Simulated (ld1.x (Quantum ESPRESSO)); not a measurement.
# PBE PAW dataset for zinc (Zn), scalar-relativistic all-electron reference.

* Element: Zn
* Generator: ld1.x (Quantum ESPRESSO) 7.5
* Type: PAW
* Functional: PBE
* Relativity: scalar-relativistic
* Frozen core: [Ar] 3d10
* Valence charge: 2
* Reference configuration: 4s2 4p0
* Partial waves: 4s (bound): rcut 1.50, rcutus 2.10 bohr; 4s channel at 2.75 Ry: rcut 1.50, rcutus 2.10 bohr; 4p (bound, empty): rcut 2.80, rcutus 3.65 bohr; 4p channel at 0.55 Ry: rcut 2.80, rcutus 3.65 bohr; 4d channel at 0.4 Ry: rcut 2.85, rcutus 3.30 bohr; 4d channel at 3 Ry: rcut 2.85, rcutus 3.30 bohr
* Local potential: all-electron potential smoothed inside 2.10 bohr (lloc = -1)
* Core correction: Bessel-smoothed model core inside 1.80 bohr
* Augmentation charge: BESSEL, radius 1.40 bohr

All-electron outer shells of the reference configuration (PBE, scalar-relativistic, ld1.x):

```
shell  level (eV)  outermost node (bohr)  outermost maximum (bohr)
   3p      -83.40                   0.25                      0.59
   3d      -10.14                      –                      0.57
   4s       -5.98                   0.85                      2.09
   4p       -1.12                   0.92                      3.08
```

(1) Is a potential produced?

Results:

(1) No. ld1.x (Quantum ESPRESSO) 7.5 stopped with "new_paw_hamiltonian: negative rho": the spherical valence density built from the smooth waves and the augmentation charge turned negative at some radius.

The calculation behind this lasted 0.12 s of wall time on one thread (processor not recorded).
